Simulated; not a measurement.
`BN[SiH2]F` + `OCC1=CB1` → `BN[SiH2]CO` + `FC1=CB1`  (redistribution)

Program: an electronic-structure code. Geometries: PBE0-D4/def2-TZVP. ΔE: electronic, gas phase. CBS: MP2 limit from def2 TZ/QZ plus the TZ coupled-cluster correction, frozen cores. Functionals use def2-TZVPP. B3LYP here is the variant with VWN-RPA as its local correlation; programs differ in this. One conformer a species, not always the lowest.

```csv
level,ΔE (kJ/mol),difference from CCSD(T)/CBS
PBE-D4,206.8,-29.3
r2SCAN-D4,223.4,-12.7
PBE0-D4,219.3,-16.8
ωB97X-V,225.1,-11.0
ωB97M-V,226.8,-9.3
B2PLYP,232.7,-3.4
PBE,207.7,-28.4
PBE0,220.2,-15.9
B3LYP,225.9,-10.2
HF/def2-TZVPP,249.4,13.3
SCS-MP2/def2-TZVPP,240.6,4.5
CCSD/def2-TZVPP,235.6,-0.5
HF/def2-QZVPP,251.2,15.1
MP2/def2-QZVPP,246.3,10.2
HF/CBS(def2),251.5,15.4
MP2/CBS(def2),247.5,11.4
CCSD(T)/CBS,236.1,0
```

Largest T1 diagnostic among the species: 0.012.

From PBE to PBE0 (25 % exact exchange), in def2-TZVPP and without D4, ΔE moves by +12.5 kJ/mol. In def2-TZVPP, CCSD(T) changes the Hartree–Fock value by −17.6 kJ/mol (the triples alone add −3.8 kJ/mol) and MP2 changes it by −6.2 kJ/mol.

CCSD(T)/CBS has its own doubt, a few kJ/mol and more with outer-core shells, so smaller differences from it don't rank the levels.

Wall-clock times of runs on species here (6 to 13 atoms): PBE-D4/def2-TZVPP single point (4 runs), 0.7 to 2.9 s each on 2 to 4 threads; PBE0-D4/def2-TZVP vibrational analysis (3 runs), 20 s to 2.7 min each on 2 threads. They ran on various AMD EPYC, Arm Neoverse and Intel Xeon processors. The hosts were shared with other jobs. The program was a development build.
